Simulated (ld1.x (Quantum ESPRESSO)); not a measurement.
**Transferability test, PAW potential for einsteinium (Es)**

- Element: Es
- Generator: ld1.x (Quantum ESPRESSO) 7.5
- Type: PAW
- Functional: PBE
- Relativity: scalar-relativistic
- Frozen core: [Xe] 4f14 5d10
- Valence charge: 21
- Reference configuration: 5f11 6s2 6p6 6d0 7s0 7p0 (charge +2)
- Partial waves: 6s (bound): rcut 1.75, rcutus 2.25 bohr; 7s (bound, empty): rcut 1.75, rcutus 2.25 bohr; 6p (bound): rcut 2.05, rcutus 2.35 bohr; 7p (bound, empty): rcut 2.05, rcutus 2.35 bohr; 6d (bound, empty): rcut 2.35, rcutus 2.90 bohr; 6d channel at -0.6 Ry: rcut 2.35, rcutus 2.90 bohr; 5f (bound): rcut 1.45, rcutus 1.60 bohr; 5f channel at -0.35 Ry: rcut 1.45, rcutus 1.60 bohr
- Local potential: all-electron potential smoothed inside 1.40 bohr (lloc = -1)
- Core correction: Bessel-smoothed model core inside 1.25 bohr
- Augmentation charge: BESSEL, radius 1.40 bohr

Energies are relative to the spin-unpolarised reference configuration 5f11 6s2 6p6 6d0 7s0 7p0; without spin polarisation the order of configurations can differ from experiment. Not all tests gave a result: test run stopped at test 4 of 7 (negative rho).

Its overlap operator is not positive definite in a basis up to 400 Ry (lowest eigenvalue p -0.06), so the file is unfit for use: the generalised eigenproblem breaks down once the basis is large enough, and its test numbers describe a broken file.

```json
{"valence configuration": "5f11 6s2 6p6 6d0 7s2 7p0", "charge": "0", "ΔE all-electron (eV)": "-19.143", "error AE − PS (meV)": "+13"}
{"valence configuration": "5f11 6s2 6p6 6d0 7s1 7p0", "charge": "+1", "ΔE all-electron (eV)": "-12.480", "error AE − PS (meV)": "+8.3"}
{"valence configuration": "5f10 6s2 6p6 6d0 7s0 7p0", "charge": "+3", "ΔE all-electron (eV)": "26.348", "error AE − PS (meV)": "+266"}
```

Levels in the configuration 5f10 6s2 6p6 6d0 7s0 7p0:

| level | all-electron (eV) | pseudo (eV) |
| --- | --- | --- |
| 5f | -33.868 | -33.072 |
| 6s | -87.159 | -86.717 |
| 6p | -52.253 | -52.169 |

Note: ghost state, extra bound levels that the all-electron valence spectrum of the same l lacks: s at -103.5 eV (p not tested). A true bound ghost makes a file unfit for plane-wave use.

Time and hardware: the calculation behind this took 3.6 s of wall time on one thread (processor not recorded).
